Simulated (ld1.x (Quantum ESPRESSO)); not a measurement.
# Al: ultrasoft pseudisation with BLYP, scalar-relativistic reference atom.

ld1.x (Quantum ESPRESSO) 7.5 was run on this input:

```
&input
   title='Al', zed=13., rel=1, dft='BLYP', iswitch=3,
   config='[Ne] 3s2 3p1',
   nld=2, rlderiv=2.50, eminld=-3.0, emaxld=5.0, deld=0.02
 /
 &inputp
   pseudotype=3, tm=.true., lloc=-2, rcloc=1.80,
   nlcc=.true., new_core_ps=.true.,
   file_pseudopw='Al.UPF', file_wfcaegen='ae.wfc', file_wfcncgen='nc.wfc', file_beta='beta', file_chi='chi', file_wfcusgen='us.wfc'
 /
4
3S  1  0   2.00   0.00  2.00  2.30  0.0
3S  1  0   0.00   0.20  2.00  2.30  0.0
3P  2  1   1.00   0.00  1.55  1.95  0.0
3P  2  1   0.00   2.00  1.55  1.95  0.0
 &test
   configts(1)='3s2 3p1'
 /
```

Command:

```bash
ld1.x < Al.in > Al.out
```

Output (shortened: banner, matrices, multipoles, cross overlaps and the repeated all-electron block are left out):

```
Program LD1 v.7.5
     --------------------------- All-electron run ----------------------------

     Al
     scalar relativistic calculation

     atomic number is 13.00
     dft =BLYP   lsd =0 sic =0 latt =0  beta=0.20 tr2=1.0E-14
     Exchange-correlation= BLYP
                           (   1   3   1   3   0   0   0)
     mesh =1135 r(mesh) = 100.48924 a.u. xmin = -7.00 dx = 0.01250
     1 Ry =  13.60569312 eV, c = 137.03599908

     n l     nl                  e(Ry)          e(Ha)          e(eV)
     1 0     1S 1( 2.00)      -111.1524       -55.5762     -1512.3055
     2 0     2S 1( 2.00)        -7.9333        -3.9667      -107.9384
     2 1     2P 1( 6.00)        -5.1164        -2.5582       -69.6127
     3 0     3S 1( 2.00)        -0.5609        -0.2804        -7.6308
     3 1     3P 1( 1.00)        -0.1884        -0.0942        -2.5634

     final scf error:  6.3E-15 reached in  22 iterations

     Etot =    -485.672430 Ry,    -242.836215 Ha,   -6607.910043 eV

     Ekin =     486.599833 Ry,     243.299916 Ha,    6620.527996 eV
     Encl =   -1161.194080 Ry,    -580.597040 Ha,  -15798.850310 eV
     Eh   =     226.093977 Ry,     113.046988 Ha,    3076.165267 eV
     Exc  =     -37.172160 Ry,     -18.586080 Ha,    -505.752996 eV

     normalization and overlap integrals

     s(1S/1S) =  1.000000  <r> =   0.1202  <r2> =    0.0195  r(max) =   0.0779
     s(2S/2S) =  1.000000  <r> =   0.6268  <r2> =    0.4715  r(max) =   0.4954
     s(2P/2P) =  1.000000  <r> =   0.6038  <r2> =    0.4642  r(max) =   0.4264
     s(3S/3S) =  1.000000  <r> =   2.5286  <r2> =    7.4947  r(max) =   2.0597
     s(3P/3P) =  1.000000  <r> =   3.4917  <r2> =   14.8061  r(max) =   2.6447

     ------------------------ End of All-electron run ------------------------

     --------------------- Generating US pseudopotential ---------------------

      Generating local potential from pseudized AE potential:
      Matching radius rcloc =   1.8000
      Enforcing V''(0)=0 (lloc=-2)

      Local pseudo, rcloc= 1.795 Estimated cut-off energy=     9.38 Ry

      Computing core charge for nlcc:

       r > 1.31 : true rho core
      Core charge pseudized with two Bessel functions
      Integrated core pseudo-charge :   3.67

      Wfc   3S  rcut= 1.984  Using Troullier-Martins method
      Wfc-us  3S rcutus= 2.305  Estimated cut-off energy=     8.64 Ry

      Wfc   3S  rcut= 1.984  Using Troullier-Martins method
      Wfc-us  3S rcutus= 2.305  Estimated cut-off energy=    10.36 Ry

      Wfc   3P  rcut= 1.545  Using Troullier-Martins method
      Wfc-us  3P rcutus= 1.935  Estimated cut-off energy=    19.11 Ry

      Wfc   3P  rcut= 1.545  Using Troullier-Martins method
      Wfc-us  3P rcutus= 1.935  Estimated cut-off energy=    23.18 Ry

     ------------------- End of pseudopotential generation -------------------

     Computing logarithmic derivative in   2.50007
     Computing logarithmic derivative in   2.50007
     Computing the partial wave expansion
     R is outside the sphere for l=    0 j= 0.00
     R is outside the sphere for l=    0 j= 0.00
     R is outside the sphere for l=    1 j= 0.00
     R is outside the sphere for l=    1 j= 0.00

     ---------------------- Testing the pseudopotential ----------------------

     Al
     scalar relativistic calculation

     atomic number is 13.00   valence charge is  3.00
     dft =BLYP   lsd =0 sic =0 latt =0  beta=0.20 tr2=1.0E-14
     mesh =1135 r(mesh) = 100.48924 xmin = -7.00 dx = 0.01250

     n l     nl             e AE (Ry)        e PS (Ry)    De AE-PS (Ry)
     1 0     3S   1( 2.00)       -0.56085       -0.56085        0.00000
     2 1     3P   1( 1.00)       -0.18841       -0.18841       -0.00000

     eps = 2.5E-15  iter =  5

     Etot =    -485.672430 Ry,    -242.836215 Ha,   -6607.910043 eV
     Etotps =    -9.096771 Ry,      -4.548385 Ha,    -123.767870 eV

     Ekin =       1.290572 Ry,       0.645286 Ha,      17.559131 eV
     Encl =      -7.324064 Ry,      -3.662032 Ha,     -99.648962 eV
     Ehrt =       2.882165 Ry,       1.441083 Ha,      39.213853 eV
     Ecxc =      -6.541779 Ry,      -3.270889 Ha,     -89.005436 eV
     (Ecc =      -5.160792 Ry,      -2.580396 Ha,     -70.216158 eV)
     Epseu=       0.596335 Ry,       0.298167 Ha,       8.113544 eV

     ---------------------- End of pseudopotential test ----------------------
```

Generation and configuration tests took about 1.7 s on one core of a shared server CPU.

Transferability test of the new file with ld1.x, input:

```
&input
   title='Al', zed=13., rel=1, dft='BLYP', iswitch=2,
   config='[Ne] 3s2 3p1'
 /
 &test
   file_pseudo='Al.UPF', nconf=8,
   configts(1)='3s2 3p1',
   configts(2)='3s2 3p0',
   configts(3)='3s1 3p0',
   configts(4)='3s2 3p0.5',
   configts(5)='3s1 3p1',
   configts(6)='3s2 3p1.3',
   configts(7)='3s0 3p3',
   configts(8)='3s1 3p2'
 /
```

```bash
ld1.x < Al.test.in > Al.test.out
```

Pseudopotential blocks of its output, shortened (energy terms left out):

```
     ---------------------- Testing the pseudopotential ----------------------

     n l     nl             e AE (Ry)        e PS (Ry)    De AE-PS (Ry)
     1 0     3S   1( 2.00)       -0.56085       -0.56085        0.00000
     2 1     3P   1( 1.00)       -0.18841       -0.18841       -0.00000

     eps = 2.3E-15  iter =  5

     Etot =    -485.672430 Ry,    -242.836215 Ha,   -6607.910043 eV
     Etotps =    -9.096771 Ry,      -4.548385 Ha,    -123.767870 eV

     ---------------------- End of pseudopotential test ----------------------

          ---------------------- Testing the pseudopotential ----------------------

     n l     nl             e AE (Ry)        e PS (Ry)    De AE-PS (Ry)
     1 0     3S   1( 2.00)       -1.08192       -1.08186       -0.00006
     2 1     3P   1( 0.00)       -0.65810       -0.65803       -0.00007

     eps = 7.9E-15  iter = 10

     Etot =    -485.258845 Ry,    -242.629423 Ha,   -6602.282934 eV
     Etotps =    -8.683200 Ry,      -4.341600 Ha,    -118.140953 eV
     dEtot_ae =       0.413585 Ry
     dEtot_ps =       0.413571 Ry,   Delta E=       0.000014 Ry

     ---------------------- End of pseudopotential test ----------------------

          ---------------------- Testing the pseudopotential ----------------------

     n l     nl             e AE (Ry)        e PS (Ry)    De AE-PS (Ry)
     1 0     3S   1( 1.00)       -1.75250       -1.75240       -0.00010
     2 1     3P   1( 0.00)       -1.26978       -1.26981        0.00003

     eps = 8.1E-15  iter = 11

     Etot =    -483.846525 Ry,    -241.923263 Ha,   -6583.067342 eV
     Etotps =    -7.270947 Ry,      -3.635474 Ha,     -98.926274 eV
     dEtot_ae =       1.825905 Ry
     dEtot_ps =       1.825824 Ry,   Delta E=       0.000081 Ry

     ---------------------- End of pseudopotential test ----------------------

          ---------------------- Testing the pseudopotential ----------------------

     n l     nl             e AE (Ry)        e PS (Ry)    De AE-PS (Ry)
     1 0     3S   1( 2.00)       -0.80652       -0.80649       -0.00003
     2 1     3P   1( 0.50)       -0.40880       -0.40877       -0.00003

     eps = 3.4E-15  iter =  7

     Etot =    -485.524516 Ry,    -242.762258 Ha,   -6605.897562 eV
     Etotps =    -8.948856 Ry,      -4.474428 Ha,    -121.755387 eV
     dEtot_ae =       0.147915 Ry
     dEtot_ps =       0.147915 Ry,   Delta E=      -0.000000 Ry

     ---------------------- End of pseudopotential test ----------------------

          ---------------------- Testing the pseudopotential ----------------------

     n l     nl             e AE (Ry)        e PS (Ry)    De AE-PS (Ry)
     1 0     3S   1( 1.00)       -1.14241       -1.14224       -0.00017
     2 1     3P   1( 1.00)       -0.70778       -0.70770       -0.00008

     eps = 3.9E-15  iter =  7

     Etot =    -484.829562 Ry,    -242.414781 Ha,   -6596.442233 eV
     Etotps =    -8.253950 Ry,      -4.126975 Ha,    -112.300712 eV
     dEtot_ae =       0.842869 Ry
     dEtot_ps =       0.842821 Ry,   Delta E=       0.000048 Ry

     ---------------------- End of pseudopotential test ----------------------

          ---------------------- Testing the pseudopotential ----------------------

     n l     nl             e AE (Ry)        e PS (Ry)    De AE-PS (Ry)
     1 0     3S   1( 2.00)       -0.43313       -0.43314        0.00001
     2 1     3P   1( 1.30)       -0.07472       -0.07473        0.00001

     eps = 6.7E-15  iter =  9

     Etot =    -485.711479 Ry,    -242.855740 Ha,   -6608.441331 eV
     Etotps =    -9.135824 Ry,      -4.567912 Ha,    -124.299212 eV
     dEtot_ae =      -0.039049 Ry
     dEtot_ps =      -0.039053 Ry,   Delta E=       0.000004 Ry

     ---------------------- End of pseudopotential test ----------------------

          ---------------------- Testing the pseudopotential ----------------------

     n l     nl             e AE (Ry)        e PS (Ry)    De AE-PS (Ry)
     1 0     3S   1( 0.00)       -0.67593       -0.67571       -0.00021
     2 1     3P   1( 3.00)       -0.27251       -0.27245       -0.00006

     eps = 8.0E-16  iter =  9

     Etot =    -484.894428 Ry,    -242.447214 Ha,   -6597.324781 eV
     Etotps =    -8.318888 Ry,      -4.159444 Ha,    -113.184237 eV
     dEtot_ae =       0.778002 Ry
     dEtot_ps =       0.777883 Ry,   Delta E=       0.000120 Ry

     ---------------------- End of pseudopotential test ----------------------

          ---------------------- Testing the pseudopotential ----------------------

     n l     nl             e AE (Ry)        e PS (Ry)    De AE-PS (Ry)
     1 0     3S   1( 1.00)       -0.62282       -0.62274       -0.00008
     2 1     3P   1( 2.00)       -0.23328       -0.23326       -0.00002

     eps = 2.3E-15  iter =  9

     Etot =    -485.291133 Ry,    -242.645566 Ha,   -6602.722229 eV
     Etotps =    -8.715493 Ry,      -4.357747 Ha,    -118.580330 eV
     dEtot_ae =       0.381297 Ry
     dEtot_ps =       0.381277 Ry,   Delta E=       0.000020 Ry

     ---------------------- End of pseudopotential test ----------------------
```
